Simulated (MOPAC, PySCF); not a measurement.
C₅H₆, SMILES `C1=CC1C=C` (C–C–C–C torsion 150°), neutral singlet in the gas phase. 

Cartesian coordinates (Å):
SMILES: C1C(C=C)C=1
```xyz
11

C     -2.0232    -0.0658    -0.0665
C     -0.7527    -0.1453    -0.4503
C      0.4085     0.1357     0.4187
C      1.7001     0.6722    -0.1570
C      1.7321    -0.5623     0.1991
H     -2.8367    -0.2819    -0.7460
H     -2.2912     0.2213     0.9442
H     -0.5158    -0.4344    -1.4715
H      0.1388     0.4221     1.4355
H      2.1806     1.5337    -0.5855
H      2.2595    -1.4953     0.2883
```
Charge 0, spin multiplicity 1.

All levels are single points at this geometry (B3LYP-D3(BJ)/def2-TZVP); Pople sets use spherical d functions. Orbital energies aren't observables, and empty levels follow the basis.

BP86/6-31G* in PySCF gives HOMO (eV) = -5.52.

Q: Estimate the HOMO (eV) from each of these levels: B3LYP-D3(BJ)/def2-TZVP in PySCF; PBE-D3(BJ)/def2-TZVP in PySCF; B3LYP/3-21G in PySCF; B3LYP/6-31G* in PySCF; PBE/6-31G* in PySCF; SVWN5/6-31G* in PySCF; HF/3-21G in PySCF; HF/6-31G* in PySCF; AM1 in MOPAC; PM3 in MOPAC; PM6 in MOPAC; PM7 in MOPAC.

A: 
```json
[
 {"level": "B3LYP-D3(BJ)/def2-TZVP in PySCF", "HOMO (eV)": "-6.64"},
 {"level": "PBE-D3(BJ)/def2-TZVP in PySCF", "HOMO (eV)": "-5.78"},
 {"level": "B3LYP/3-21G in PySCF", "HOMO (eV)": "-6.41"},
 {"level": "B3LYP/6-31G* in PySCF", "HOMO (eV)": "-6.29"},
 {"level": "PBE/6-31G* in PySCF", "HOMO (eV)": "-5.42"},
 {"level": "SVWN5/6-31G* in PySCF", "HOMO (eV)": "-5.56"},
 {"level": "HF/3-21G in PySCF", "HOMO (eV)": "-9.12"},
 {"level": "HF/6-31G* in PySCF", "HOMO (eV)": "-8.99"},
 {"level": "AM1 in MOPAC", "HOMO (eV)": "-9.70"},
 {"level": "PM3 in MOPAC", "HOMO (eV)": "-9.79"},
 {"level": "PM6 in MOPAC", "HOMO (eV)": "-9.79"},
 {"level": "PM7 in MOPAC", "HOMO (eV)": "-9.85"}
]
```
